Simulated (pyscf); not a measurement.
H₃C–Zr(Cl)(Cl)–Cl (SMILES [CH3][Zr]([Cl])([Cl])[Cl]) → Cl–CH₂–ZrH(Cl)–Cl (SMILES Cl[CH2][ZrH]([Cl])[Cl]), a concerted two-bond exchange (singlet surface; C–H, Cl–Zr broken, C–Cl, H–Zr formed). Single points on ωB97X-D3(BJ)/def2-SVP structures (PySCF, gas phase). Energies in kJ/mol from the reactant's lowest minimum found.

Small-basis levels: PySCF, no dispersion term, spherical d functions. AM1 to PM7: differences of heats of formation from MOPAC. GFN2-xTB: tblite. Cost: rough CPU time at the saddle relative to B3LYP/6-31G*+LANL2DZ, from one job on a shared machine.

```json
[
 {"level": "HF/6-31G*+LANL2DZ", "barrier": "308.4", "reaction energy": "+259.7", "cost": "0.1"},
 {"level": "SVWN5/6-31G*+LANL2DZ", "barrier": "269.4", "reaction energy": "+246.2", "cost": "1"},
 {"level": "B3LYP/LANL2DZ", "barrier": "287.1", "reaction energy": "+290.2", "cost": "0.6"},
 {"level": "B3LYP/6-31G*+LANL2DZ", "barrier": "283.4", "reaction energy": "+254.7", "cost": "1"},
 {"level": "M06-2X/6-31G*+LANL2DZ", "barrier": "294.5", "reaction energy": "+251.6", "cost": "2"},
 {"level": "PBE/def2-SVP", "barrier": "282.2", "reaction energy": "+260.6", "cost": "2"},
 {"level": "B3LYP/def2-SVP", "barrier": "295.6", "reaction energy": "+266.1", "cost": "1"},
 {"level": "GFN2-xTB", "barrier": "243.2", "reaction energy": "+101.6", "cost": "–"},
 {"level": "PM7", "barrier": "310.9", "reaction energy": "+270.2", "cost": "–"},
 {"level": "ωB97M-D3(BJ)/def2-TZVP", "barrier": "294.5", "reaction energy": "+249.4", "cost": "–"}
]
```

Against the last row the barrier runs from -51.3 (GFN2-xTB) to +16.4 kJ/mol (PM7). At B3LYP/LANL2DZ this geometry lies under one side, so the entry may be no barrier of that level: it is a single point on another level's saddle. ωB97M-D3(BJ)/def2-TZVP has limits of its own. What is counted as broken (Cl–Zr) persists as a longer contact within the product, which is a single molecule held by its C–Zr bond. Cl–CH₂–ZrH(Cl)–Cl is closed by a dative Cl–Zr contact. One saddle was located; it need not be the lowest between these sides. Zr carries the def2 core potential in the def2 rows and that of LANL2DZ in the LANL2DZ rows, without spin-orbit coupling.
